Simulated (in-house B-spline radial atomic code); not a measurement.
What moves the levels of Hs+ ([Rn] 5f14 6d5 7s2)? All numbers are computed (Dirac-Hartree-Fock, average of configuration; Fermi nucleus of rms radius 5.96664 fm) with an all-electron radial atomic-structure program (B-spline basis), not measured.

Baseline run (computed): total energy -42837.2967 hartree, 1s1/2 at -6412.466 hartree, 7s1/2 at -18.025 eV with <r> = 2.676 bohr.

Scaling the speed of light c (a factor of 100 is close to the non-relativistic limit):

```json
{"c/c0": "0.95", "ΔE (hartree)": "-924.2", "7s1/2 level (eV)": "-19.1957", "7s1/2 <r> (bohr)": "2.568"}
{"c/c0": "0.98", "ΔE (hartree)": "-338.68", "7s1/2 level (eV)": "-18.4431", "7s1/2 <r> (bohr)": "2.635"}
{"c/c0": "1.02", "ΔE (hartree)": "304.65", "7s1/2 level (eV)": "-17.6594", "7s1/2 <r> (bohr)": "2.713"}
{"c/c0": "1.2", "ΔE (hartree)": "2096.1", "7s1/2 level (eV)": "-15.722", "7s1/2 <r> (bohr)": "2.945"}
{"c/c0": "100", "ΔE (hartree)": "5285.9", "7s1/2 level (eV)": "-13.109", "7s1/2 <r> (bohr)": "3.405"}
```

Changing the nucleus:

```tsv
nucleus	ΔE (eV)
Gaussian nucleus of rms radius 5.96664 fm	-30.6
uniform spherical nucleus of rms radius 5.96664 fm	5.79
Gaussian nucleus of rms radius 0.01 fm	-2800
Fermi nucleus of rms radius 5.8473 fm	-67.2
Fermi nucleus of rms radius 6.086 fm	67.4
```

A larger nucleus binds the electrons less, roughly as the density at the nucleus times the change of the nuclear <r²>. At equal rms radius the shape enters only through higher moments. A radius of 0.01 fm is nearly a point.

Q: The nuclear charge is raised by 0.1. What does the Hellmann-Feynman theorem predict for the energy, and what is found?

A: dE/dZ ≈ -Σ<1/r>, which is -1078.43 at the start and -1080.57 at the end; their mean times 0.1 is -107.95 hartree, and the two runs differ by -107.89 hartree. The gap comes from the finite nucleus, inside which the potential is weaker than 1/r.

Timing: 12 timed runs behind this took 1.1 to 3.4 s of wall time each (median 1.8 s), on one thread (processor not recorded).
